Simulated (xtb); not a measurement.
H₂Cl₃NTi, singlet, geometry from GFN2-xTB (such geometries of metal compounds can be far from the true shape). Base run: GFN2-xTB run with xtb.

Here is a job for xtb.
```
$ xtb mol.xyz --gfn 2 --chrg 0 --uhf 0 --json

# file mol.xyz
7

Ti    -0.13937091    -0.24600478    -0.03069779
Cl     1.81546559    -0.40073557    -0.86150818
Cl     0.06558105     0.32640835     2.01346250
Cl    -1.09675410     1.40177927    -0.99077141
N     -1.07131466    -1.79322522    -0.21542631
H     -0.79360286    -2.60218848    -0.77409091
H     -1.97400768    -1.99981506     0.21731681
```

Each row names what was changed in the base input (with any setting that the change needs).

```json
[
 {"change": "base", "ΔE vs base (kcal/mol)": "0.000", "SCF cycles": "16", "dipole (D)": "3.71"},
 {"change": "charge = 2; multiplicity = 1", "ΔE vs base (kcal/mol)": "777.5", "SCF cycles": "35", "dipole (D)": "-"},
 {"change": "charge = 0; multiplicity = 5", "ΔE vs base (kcal/mol)": "171.6", "SCF cycles": "26", "dipole (D)": "3.12"},
 {"change": "charge = -1; multiplicity = 2", "ΔE vs base (kcal/mol)": "-141.2", "SCF cycles": "17", "dipole (D)": "-"},
 {"change": "charge = 1; multiplicity = 2", "ΔE vs base (kcal/mol)": "328.8", "SCF cycles": "28", "dipole (D)": "-"},
 {"change": "charge = 0; multiplicity = 3", "ΔE vs base (kcal/mol)": "75.1", "SCF cycles": "24", "dipole (D)": "3.91"},
 {"change": "charge = 1; multiplicity = 4", "ΔE vs base (kcal/mol)": "409.9", "SCF cycles": "24", "dipole (D)": "-"}
]
```

All states are at the same geometry, so the differences are vertical. In GFN-xTB differences between charges lack an empirical shift and aren't ionisation energies, and spin states lack spin polarisation.
